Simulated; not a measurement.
Ar IV, configuration [Ne] 3s2 3p2.5 4p0.5 (fractional occupations, a model configuration).

Calculated with a radial shooting solver on a logarithmic mesh with Libxc functionals: non-relativistic Kohn-Sham, LDA (Slater exchange, Perdew-Wang correlation), spin-polarised, spherical densities, point nucleus; open shells are filled with parallel spins first.

Energy parts (hartree):
part                       energy
total                  -522.19974
kinetic                 521.35213
electron-nucleus      -1217.09983
Hartree                 201.28352
exchange-correlation    -27.73555

Orbitals (lengths in bohr, moments of r in powers of bohr; r(90%) holds 90 % of the orbital's charge):
orbital,occ.,eigenvalue (hartree),<r^2>,<r^4>,r(90%),<1/r>
1s up,1,-115.8328,0.01003,0.0002585,0.154,17.50
1s down,1,-115.8045,0.01003,0.0002583,0.154,17.50
2s up,1,-12.74836,0.2064,0.07619,0.651,3.520
2s down,1,-12.71791,0.2057,0.07543,0.650,3.522
2p up,3,-10.41116,0.1765,0.06570,0.624,3.449
2p down,3,-10.37375,0.1759,0.06493,0.623,3.450
3s up,1,-2.58021,1.868,5.442,1.89,1.092
3s down,1,-2.44112,1.901,5.689,1.91,1.085
3p up,2.5,-2.01365,2.164,7.645,2.06,0.9976
3p down,0,-1.88011,2.230,8.223,2.10,0.9858
3d up,0,-1.18696,2.994,16.78,2.52,0.7810
3d down,0,-1.07060,3.243,20.14,2.64,0.7613
4s up,0,-0.88458,10.40,154.3,4.35,0.4474
4s down,0,-0.83045,10.96,172.1,4.48,0.4358
4p up,0.5,-0.73023,12.81,235.5,4.84,0.4031
4p down,0,-0.68202,13.70,270.8,5.02,0.3906
4f up,0,-0.39329,20.87,663.5,6.32,0.2659
4f down,0,-0.36257,24.22,889.4,6.81,0.2463
5p up,0,-0.36379,43.27,2574,8.73,0.2257
5p down,0,-0.34832,46.57,2977,9.05,0.2176

The highest occupied level is 4p up at -19.870 eV. The configuration is held as typed, so some empty levels lie below it. The electron density at the nucleus is 3828 e/bohr^3. Summed over all electrons, <r^2> = 17.08 bohr^2, which gives a Langevin (diamagnetic) susceptibility term of -13.5 x 10^-6 cm^3/mol. Virial ratio -V/T = 2.00163.

Run on one thread of a shared host, so times are rough (Arm Neoverse V2): 0.12 s of CPU time, 0.12 s wall, 13 iterations on 2501 mesh points.
